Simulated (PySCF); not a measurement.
# Electron correlation in U⁷⁵⁺ (uranium, charge +75)

[Ne] 3s2 3p5, 2P determinant. All numbers are calculated (PySCF 2.14, scalar relativity by spin-free X2C-1e, in an uncontracted even-tempered set (17 s from 25 bohr⁻², ratio 2.5; 13 p from 33 bohr⁻², ratio 2.5; 4 d from 130 bohr⁻², ratio 2.7; 4 f from 200 bohr⁻², ratio 2.7)). Frozen: 1s2; 15 electrons correlated; the 19 highest virtual orbitals of each spin left out.

```json
{"level": "CCSD", "correlation energy (mhartree)": "-706.15"}
{"level": "(T)", "correlation energy (mhartree)": "-0.40"}
{"level": "CCSD(T)", "correlation energy (mhartree)": "-706.55"}
```

Diagnostics: T1 = 0.00015, D1 = 0.0006, largest double amplitude 0.010.

Spin-orbit coupling, absent here, splits the open shell strongly.

Cost of the coupled-cluster step: about 50 core-seconds, for 15 correlated electrons.

At this charge the one-electron X2C treatment keeps the bare 1/r₁₂, with no two-electron picture change or Breit term. The effect here is smaller than on the frozen 1s shell; and a scalar Hamiltonian misses the large spin-orbit splitting of the p shells.
